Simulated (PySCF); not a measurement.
# Unknown compound

The spectra below were simulated for a compound C₃H₁₀Si₂.

¹H NMR (400 MHz, computed): δ 4.05 (t, 3H), 3.09 (m, 1H), 0.50 (m, 2H), 0.48 (m, 2H), -0.32 (m, 2H).

¹³C{¹H} NMR (computed): δ -3.3 (CH2), -13.8 (CH2).

Theoretical values (PySCF): σ from GIAO-PBE0/pcSseg-1, GFN2-xTB structure. Relativity neglected, single conformer, fast rotation and ring inversion assumed for equivalent nuclei, gas phase.

References, each an isolated molecule treated in the same way: ¹H (σ = 31.72 ppm) and ¹³C (σ = 186.93 ppm) vs TMS.

Q: Choose the structure that fits.
A. C[SiH2]/C=C\[SiH3]
B. [SiH3]C[SiH]1CC1
C. C[SiH2]/C=C/[SiH3]
D. [SiH3]/C=C/C[SiH3]
E. [SiH3][SiH2]C1CC1

A: B. 

- Rings plus π bonds: 1 (1 ring in the answer).
- 2 carbon signals for 3 carbons: some carbons are equivalent by symmetry or fast rotation.
- Carbon types of the structure: 3 × CH2, leaving 4 H on heteroatoms.
- δC -3.3: three-membered-ring carbon; carbons of three-membered rings are unusually shielded.
- δC -13.8: sp3 CH2 bonded to 2 Si; an electropositive neighbour leaves it electron-rich and shielded.
- δH 3.09: hydrogen on a silicon bonded to 3 C, in a 3-membered ring.
- δH 0.50, 0.48: hydrogen on a three-membered-ring carbon; cyclopropane-type protons are shielded by the ring.
- δH -0.32: hydrogen on an sp3 CH2 bonded to 2 Si; an electropositive neighbour shields it, as in TMS itself.

The others: C[SiH2]/C=C/[SiH3] would give 3 carbon signals, not 2; [SiH3][SiH2]C1CC1 has carbons computed at 5.8, -6.6, with a different DEPT pattern; C[SiH2]/C=C\[SiH3] would give 3 carbon signals, not 2; [SiH3]/C=C/C[SiH3] would give 3 carbon signals, not 2.

Shifts are as computed. Against solution values, carbons near 30 ppm lie about +3 ppm off and those near 130 ppm about +5 ppm. Of 1211 compounds with measured shifts, 218 miss one by over three times the rms of a fit or turn the order of signals round; such compounds aren't used in these exercises. No couplings were computed; multiplicities are counted from neighbouring protons, with m where these are inequivalent, close in shift, in a saturated or five-membered ring or joined by F or P, and br s for small geminal =CH2 splittings.

Cost: 5 timed runs behind this (PBE0/pcSseg-1 NMR shielding; inputs of 15 atoms) took 13 to 25 s of wall time each (median 15 s), on one thread of Arm Neoverse N1 or Intel Xeon at 2.6 GHz (where recorded). Some hosts were shared with other jobs.
